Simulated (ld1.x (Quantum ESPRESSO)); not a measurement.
Building the RRKJ potential for americium (PBE, scalar-relativistic).

ld1.x (Quantum ESPRESSO) 7.5 input, shortened:

```
&input
   title='Am', zed=95., rel=1, dft='PBE', iswitch=3,
   config='[Rn] 5f7 6d0.5 7s1.5 7p0'
 /
 &inputp
   pseudotype=2, tm=.false., rho0=0.005, lloc=0,
   nlcc=.true., new_core_ps=.true.
 /
4
6P  2  1   6.00   0.00  2.05  2.05  0.0
6D  3  2   0.50   0.00  3.30  3.30  0.0
5F  4  3   7.00   0.00  1.20  1.20  0.0
6S  1  0   2.00   0.00  1.75  1.75  0.0
 &test
   configts(1)='5f7 6s2 6p6 6d0.5 7s1.5 7p0'
 /
```

Occupied shells without a wave of their own: 7s. They enter only through the test configuration that unscreens the potential, and ld1.x also counts them in the model core charge.

All-electron outer shells of the reference configuration (PBE, scalar-relativistic, ld1.x):

| shell | level (eV) | outermost node (bohr) | outermost maximum (bohr) |
| --- | --- | --- | --- |
| 5p | -232.56 | 0.39 | 0.67 |
| 5d | -110.94 | 0.41 | 0.75 |
| 6s | -50.57 | 0.73 | 1.26 |
| 6p | -22.63 | 0.83 | 1.52 |
| 7s | -3.80 | 1.66 | 3.43 |
| 5f | -2.30 | 0.41 | 0.96 |
| 6d | -1.08 | 1.01 | 2.48 |
| 7p | -0.94 | 2.15 | 5.25 |

Problem. Estimate the cutoffs (Ry, on a coarse ladder) from which the occupation-weighted sum of valence levels, in a spherical-Bessel basis at the reference potential, stays within 10 and 1 mRy of its value at 400 Ry.

Solution. 120 Ry and 140 Ry.

Problem. Does the potential have ghost states?

Solution. No extra level below or beside the all-electron valence levels (p, d, f, s tested).

Problem. Which valence shell sets the plane-wave cutoff?

Solution. 5f: its level needs 120 Ry to come within 1 mRy, against 70 Ry for 6s.

Problem. Tests: 5f7 6s2 6p6 6d0 7s2 7p0; 5f7 6s2 6p6 6d0 7s1 7p0; 5f7 6s2 6p6 6d0 7s0 7p0; 5f7 6s2 6p6 6d1 7s1 7p0; 5f7 6s2 6p5 6d0 7s2 7p0; 5f7 6s2 6p6 6d0 7s0 7p2; 5f8 6s2 6p6 6d0 7s0 7p0. Which has the largest error in its energy relative to the reference configuration, and how large is it?

Solution. 5f7 6s2 6p6 6d0 7s0 7p0, with -932 meV (all-electron minus pseudo) on +16.91 eV.

ld1.x takes every shell without a wave as core, so the model core holds the 7s electrons as well and exchange and correlation see them twice. This cancels in the reference configuration, but the file is broken for other ones, and its errors say nothing about a proper core correction.

Timing: the run behind this took 3.4 s on one thread (processor not recorded).
